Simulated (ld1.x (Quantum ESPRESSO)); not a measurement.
PBE PAW dataset for O (Z = 8), scalar-relativistic all-electron reference.

oxygen, PAW, made with ld1.x (Quantum ESPRESSO) 7.5 (PBE, scalar-relativistic). Core [He], reference 2s2 2p4. Waves: 2s (bound): rcut 0.30, rcutus 0.35 bohr; 2s channel at 0.8 Ry: rcut 0.30, rcutus 0.35 bohr; 2p (bound): rcut 1.15, rcutus 1.50 bohr; 2p channel at 3.2 Ry: rcut 1.15, rcutus 1.50 bohr; 3d channel at -0.05 Ry: rcut 1.25, rcutus 1.60 bohr; 3d channel at 0.35 Ry: rcut 1.25, rcutus 1.60 bohr. Local part: all-electron potential smoothed inside 0.55 bohr (lloc = -2). Core correction: a·sin(br)/r model core inside 0.20 bohr. Augmentation charge: PSQ, inside the norm-conserving radii.

Q: Is a potential produced?

A: No. ld1.x (Quantum ESPRESSO) 7.5 stopped with "run_pseudo: Errors in PS-KS equation": the pseudo-atom solver did not find the valence states with the expected number of nodes, which is the usual sign of a ghost state. Before that it printed "Warning: n=1, l=0 expected 0 nodes, found 1".

Run time: the run behind this lasted 0.43 s of wall time on one thread (processor not recorded).
